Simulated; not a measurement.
Consider the ligand exchange at a B–C bond: `BC=C1CC1` + `[CH3][AlH][OH]` → `B[O][AlH][CH3]` + `C=C1CC1`.

Gas-phase electronic energies from the program, PBE0-D4/def2-TZVP geometries. CCSD(T)/CBS is the MP2 limit (def2-TZVPP, def2-QZVPP) plus CCSD(T) − MP2 in def2-TZVPP, frozen cores. Functionals use def2-TZVPP. B3LYP here is the variant with VWN-RPA as its local correlation; programs differ in this. Each species was taken in one conformer, which may not be the lowest.

```tsv
level	ΔE (kJ/mol)
r2SCAN	-107.4
B3LYP	-113.9
```

**Question.** What does CCSD(T)/CBS give? (Estimate.)

**Answer.** Computed: -108.8 kJ/mol. The listed levels differ from it by 1.4, -5.1 kJ/mol.

Largest T1 diagnostic among the species: 0.013.

In def2-TZVPP, CCSD(T) changes the Hartree–Fock value by +11.2 kJ/mol (the triples alone add +2.3 kJ/mol) and MP2 changes it by +14.4 kJ/mol.

CCSD(T)/CBS has its own doubt, a few kJ/mol and more with outer-core shells, so smaller differences from it don't rank the levels.

Wall times of runs on species here: PBE0-D4/def2-TZVP vibrational analysis (3 runs), 63 s to 2.2 min each. They ran on 2 to 4 threads of Arm Neoverse V1 (where recorded). Some shared hosts; development build.
